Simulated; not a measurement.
Q: Charge is removed step by step from the 2s down level of Mg2+, starting from [He] 2s(up 1, down 1) 2p6. Calculated with a radial shooting solver on a logarithmic mesh with Libxc functionals: scalar-relativistic Kohn-Sham, PBE, spin-polarised, spherical densities, finite nucleus; Fermi nuclear charge, rms radius 3.057 fm. At the starting occupation the eigenvalue is -99.968 eV. Estimate the energy to remove one whole electron from this level, the eigenvalue at the end, and how far E(n) bends from a straight line.

A: Delta-SCF 113.36 eV; final eigenvalue -127.01 eV; the deviation from the straight line is -3.382 eV at 0.5 electron removed, the largest on the grid computed. Slater's transition state (half an electron removed) gives 113.31 eV. Integrating minus the eigenvalue over the occupation (Janak's theorem) gives 113.37 eV. In this scalar-relativistic scheme the density is built from large components alone, so the theorem holds only approximately. The mean slope of the eigenvalue, de/dn, is 27.0 eV per electron.

Timing: 5 timed runs behind this took 0.07 to 0.08 s of wall time each (median 0.08 s), on one thread (processor not recorded).
